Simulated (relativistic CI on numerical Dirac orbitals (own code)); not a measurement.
Forbidden transitions in Es²²⁺

Computed by Dirac-Coulomb-Breit CI, separate exchange-only KLI orbitals for each configuration, QED by a radiative potential, unscaled Slater integrals (own radial code, finite nucleus).

Configurations in the expansion (outside the closed core [Kr] 4d10 4f14): 5s2.5p6.5d9, 5s2.5p6.5d8.5f, 5s2.5p5.5d10, 5s2.5p6.5d8.6s, 5s2.5p6.5d8.5g, 5s.5p6.5d10, 5s2.5p5.5d9.5f, 5s2.5p6.5d8.6p, 5s2.5p6.5d7.5f.6s, 5s2.5p6.5d7.6s.6p, 5s2.5p6.5d8.6d, 5s2.5p5.5d9.5g, 5s.5p6.5d9.5f, 5s2.5p5.5d9.6s, 5s2.5p6.5d7.6s2, 5s2.5p6.5d6.5f.6s2, 5s2.5p6.5d6.5g.6s2, 5s2.5p5.5d7.5f.6s2. Double excitations out of closed p, d and f shells are left out; levels of such configurations are missing from the list, as are those of other unlisted configurations, and high levels can miss mixing partners.

```csv
λ vac (nm),Lower,Upper,Type,A (s⁻¹),log gf
8.0252,5s2.5p6.5d9 2D_5/2 [1],5s2.5p6.5d8.6s 2P_1/2 [42],E2,1.40e+07,-4.57
8.0351,5s2.5p6.5d9 2D_5/2 [1],5s2.5p6.5d8.6s 2G_7/2 [41],E2,1.44e+06,-4.95
8.0542,5s2.5p6.5d9 2D_5/2 [1],5s2.5p6.5d8.6s 2G_9/2 [39],E2,1.23e+07,-3.92
8.0647,5s2.5p6.5d9 2D_5/2 [1],5s2.5p6.5d8.6s 2P_3/2 [38],E2,1.41e+07,-4.26
8.1335,5s2.5p6.5d9 2D_5/2 [1],5s2.5p6.5d8.6s 4P_5/2 [36],E2,1.00e+07,-4.23
8.2172,5s2.5p6.5d9 2D_3/2 [2],5s2.5p6.5d8.6s 4F_3/2 [75],E2,8.12e+06,-4.48
8.2636,5s2.5p6.5d9 2D_5/2 [1],5s2.5p6.5d8.6s 4F_5/2 [29],E2,8.95e+05,-5.26
8.2757,5s2.5p6.5d9 2D_5/2 [1],5s2.5p6.5d8.6s 4F_7/2 [28],E2,1.02e+07,-4.08
8.7248,5s2.5p6.5d9 2D_5/2 [1],5s2.5p6.5d8.6s 2S_1/2 [14],E2,9.79e+06,-4.65
8.9508,5s2.5p6.5d9 2D_3/2 [2],5s2.5p6.5d8.6s 2P_1/2 [42],E2,1.11e+07,-4.57
8.9630,5s2.5p6.5d9 2D_3/2 [2],5s2.5p6.5d8.6s 2G_7/2 [41],E2,1.12e+07,-3.97
8.9998,5s2.5p6.5d9 2D_3/2 [2],5s2.5p6.5d8.6s 2P_3/2 [38],E2,7.63e+06,-4.43
9.0138,5s2.5p6.5d9 2D_5/2 [1],5s2.5p6.5d8.6s 2D_3/2 [7],E2,1.36e+07,-4.18
9.0672,5s2.5p6.5d9 2D_5/2 [1],5s2.5p6.5d8.6s 2D_5/2 [6],E2,5.52e+06,-4.39
9.0857,5s2.5p6.5d9 2D_3/2 [2],5s2.5p6.5d8.6s 4P_5/2 [36],E2,4.77e+06,-4.45
9.0994,5s2.5p6.5d9 2D_3/2 [2],5s2.5p6.5d8.6s 4P_3/2 [35],E2,1.93e+06,-5.02
9.1328,5s2.5p6.5d9 2D_5/2 [1],5s2.5p6.5d8.6s 2F_7/2 [5],E2,1.66e+07,-3.78
9.2483,5s2.5p6.5d9 2D_3/2 [2],5s2.5p6.5d8.6s 4F_5/2 [29],E2,4.88e+06,-4.43
9.2534,5s2.5p6.5d9 2D_5/2 [1],5s2.5p6.5d8.6s 4F_9/2 [3],E2,9.96e+05,-4.89
9.2634,5s2.5p6.5d9 2D_3/2 [2],5s2.5p6.5d8.6s 4F_7/2 [28],E2,2.52e+05,-5.59
```

Terms are leading LS components. Brackets give the number of a level in order of energy, since labels repeat. The list gives strong lines, with weight on those to low levels, among the lowest 200 of 3147 levels, so that lines to higher ones, which can be the strongest, are missing. Levels whose partners in the same complex of configurations lie outside the list can be far off, and so can their lines. Rates are taken at the computed energies, electric ones in the length gauge.

At this charge energies of transitions that change n are usually good to better than 1 %, and those within a shell (Δn = 0) to a few per cent.

Q: From the table, what is the radiative lifetime of 5s2.5p6.5d8.6s 2P_1/2?

A: The listed rates from this level add up to about 2.51e+07 s⁻¹, 99 % of its decay; with all channels τ = 3.96e-08 s.

LS names give the leading component of a level, which can be under half, so a name can repeat, a term be missing and a line seem to break the LS rules.

Timing: the run behind this took 4.7 s of wall time on one thread of Intel Xeon Platinum 8259CL (Skylake/Cascade Lake). The host was shared, so the time is rough.
